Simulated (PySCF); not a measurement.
From results back to the method.

C3H7BrOSi.
Cartesian coordinates in Å at the PBE0-D3(BJ)/def2-SVP level; atoms count from 1:
```
atom  x, y, z in Å
Br1    2.9444   -0.6303    2.5021
Si2    1.9510    0.3275    0.7763
O3     0.3210    0.0911    0.9831
C4    -0.6170    0.4533    0.0195
C5    -1.8476   -0.3777   -0.0693
C6    -0.8213   -0.4345   -1.1709
H7     2.4370   -0.3236   -0.4715
H8     2.2900    1.7775    0.7863
H9    -0.7184    1.5374   -0.1214
H10   -2.8023    0.1197   -0.2571
H11   -1.8951   -1.2297    0.6133
H12   -0.2004   -1.3327   -1.2256
H13   -1.0502    0.0230   -2.1370
```

The closed-shell ground state was solved 6 times with PySCF (density fitting, gas phase), always with PBE0, in these basis sets: 6-31G, STO-3G, cc-pVDZ, def2-SVP, pcSseg-0 and pcSseg-2. Relativistic effects, spin–orbit coupling among them, are left out although an element past zinc is present.

| row | total energy (Eh) | HOMO (eV) | LUMO (eV) | dipole (D) |
| --- | --- | --- | --- | --- |
| P | -3056.7752 | -7.73 | 0.37 | 2.32 |
| Q | -3056.2564 | -7.84 | 0.45 | 2.37 |
| R | -3053.0986 | -7.99 | 0.00 | 3.34 |
| S | -3056.2819 | -7.72 | -0.14 | 3.39 |
| T | -3022.9245 | -4.58 | 4.55 | 2.54 |
| U | -3056.9416 | -7.89 | 0.02 | 2.36 |

Q: Which basis belongs to which row?

A: P = cc-pVDZ, Q = def2-SVP, R = pcSseg-0, S = 6-31G, T = STO-3G, U = pcSseg-2. From the lowest total energy up: pcSseg-2 (348 functions) 0 eV; cc-pVDZ (136 functions) +4.53 eV; 6-31G (90 functions) +17.95 eV; def2-SVP (141 functions) +18.65 eV; pcSseg-0 (88 functions) +104.57 eV; STO-3G (54 functions) +925.65 eV.

One conformer stands for the species.

Wall time of the runs with 13 atoms in the input: PBE0/STO-3G NMR shielding, 5 s; PBE0/pcSseg-0 NMR shielding, 7.3 s; PBE0/6-31G NMR shielding, 10 s; PBE0/def2-SVP NMR shielding, 15 s; PBE0/cc-pVDZ NMR shielding, 17 s; PBE0/pcSseg-2 NMR shielding, 44 s. They ran on one thread of Arm Neoverse V1 or Arm Neoverse V2 (where recorded). Each time covers all that its run computed. Some hosts were shared, so the times are rough.
